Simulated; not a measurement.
Program: an electronic-structure code.

Input file:

```yaml
crystal:
  periodic: [false, false, false]
  atoms:
    - { symbol: O, position_ang: [-0.523437, -2.085781, -1.078522] }
    - { symbol: Si, position_ang: [0.026363, -0.532122, -0.971656] }
    - { symbol: C, position_ang: [0.82523, 0.102889, 0.617716] }
    - { symbol: C, position_ang: [-0.373356, 1.079744, 0.616239] }
    - { symbol: F, position_ang: [0.041373, 2.359925, 0.34498] }
    - { symbol: O, position_ang: [-1.150277, 0.591997, -0.458423] }
    - { symbol: H, position_ang: [-1.05322, -2.439124, -0.35392] }
    - { symbol: H, position_ang: [0.643914, -0.274572, -2.288695] }
    - { symbol: H, position_ang: [0.809587, -0.598866, 1.465276] }
    - { symbol: H, position_ang: [1.796703, 0.614922, 0.587787] }
    - { symbol: H, position_ang: [-0.977579, 1.123888, 1.539617] }
basis:
  gaussian: { orbitals: def2-SVP }
hamiltonian:
  xc: b3lyp
  dispersion: d4
neb:
  order_check: false
  images: 9
  f_tol: 0.05
  max_iterations: 8
  optimiser: fire
  climbing: immediate
  final_atoms:
    - { symbol: O, position_ang: [-0.08680767, -2.51607027, -0.38945235] }
    - { symbol: Si, position_ang: [0.78310087, -1.18319008, -0.94637858] }
    - { symbol: C, position_ang: [0.53465652, -0.10505921, 0.65498732] }
    - { symbol: C, position_ang: [-0.10168165, 1.19463572, 0.22891347] }
    - { symbol: F, position_ang: [0.83639259, 1.9699208, -0.44654154] }
    - { symbol: O, position_ang: [-1.13143502, 0.8646367, -0.64742745] }
    - { symbol: H, position_ang: [-0.1204985, -3.24241573, -1.02700078] }
    - { symbol: H, position_ang: [-1.54569999, 1.67315044, -0.98212548] }
    - { symbol: H, position_ang: [-0.1277637, -0.6465762, 1.34910795] }
    - { symbol: H, position_ang: [1.48946823, 0.10235805, 1.16635038] }
    - { symbol: H, position_ang: [5.53556933, 7.83150978, 7.05996605] }
  initial_path: idpp
```

Run as:

```bash
$ dft run input.yaml --threads 2 --pin off --max-ram 3072MiB --backend cpu --events-out ev --progress --plain --runs-dir out
```

Task: What happens when this is run, and what is wrong with the input?

Result: One atom of the last end point was typed 6 Å (or 6 cell lengths) along each axis away from where it belongs. The program accepted the input, but its numbers aren't properties of this system. The calculation hadn't finished when its time ran out.

```
NEB end point (image 0): max|allowed force component| = 1.732e-2 eV/Å (the criterion of neb.relax_end_points is 1.000e-2)
WARN: NEB end point (image 10): max|allowed force component| = 2.182e0 eV/Å (the criterion of neb.relax_end_points is 1.000e-2). That is over neb.f_tol: it is no minimum, so the barrier can be far off. Relax it first
NEB iter   1: max|band force component| = 6.889e0 eV/Å  barrier→ = 10.9806 eV  barrier← = 2.8905 eV  CI = image 5  Δτ_max = 0.1079 Å  (1080 SCF iters)
Error: SIGTERM received: run cancelled behind 438 evaluations of the mean field
```

The B3LYP-D4/def2-SVP path search behind this (11 atoms in its input) was stopped at its time limit after 90 s of wall time on 2 threads of Arm Neoverse V1, with a peak memory of 0.26 GiB. The host was shared, and the program was a development build.
